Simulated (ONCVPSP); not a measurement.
**Pseudopotential generation for curium: ONCV, PBE, non-relativistic.**

ONCVPSP 4.0.1 input, shortened (lines: element, Z, core and valence counts, functional; n l f; lmax; l rc ep ncon nbas qcut; lloc lpopt rc5 dvloc0; l nproj debl; icmod fcfact rcfact), PBE, non-relativistic:

```
  Cm 96.00   13    6        4      upf
    1    0    2.00
    2    0    2.00
    2    1    6.00
    3    0    2.00
    3    1    6.00
    3    2   10.00
    4    0    2.00
    4    1    6.00
    4    2   10.00
    4    3   14.00
    5    0    2.00
    5    1    6.00
    5    2   10.00
    5    3    7.00
    6    0    2.00
    6    1    6.00
    6    2    1.00
    7    0    1.00
    7    1    1.00
    3
    0    2.20    0.00    3    6    5.50
    1    2.75    0.00    4    8    5.50
    2    3.40    0.00    4    8    3.90
    3    1.50    0.00    3    8   14.90
    3    5    1.50    0.00
    0    2    0.70
    1    2    3.90
    2    3    1.90
    3    0    1.50
    0    0.00    0.00
```

Results:

```json
{"Cutoffs needed": "62 Ha and 71 Ha (the cutoffs (Ha) at which the residual kinetic energy of the hardest occupied pseudo-wave falls to 1 and 0.1 mHa per electron)", "Ghost test": "ghosts flagged at negative energy: s at -414.8 eV, p at -123.4 eV; GHOST(+) flagged for d at 91.4 eV, s at 134.1 eV; a true bound ghost makes a file unfit for plane-wave use", "Largest excitation error": "+1.5 meV (all-electron minus pseudo) for 5f7 6s2 6p6 6d0 7s2 7p0, out of 4 test configurations"}
```

Generation and tests took about 6 s on one core of a shared server CPU.
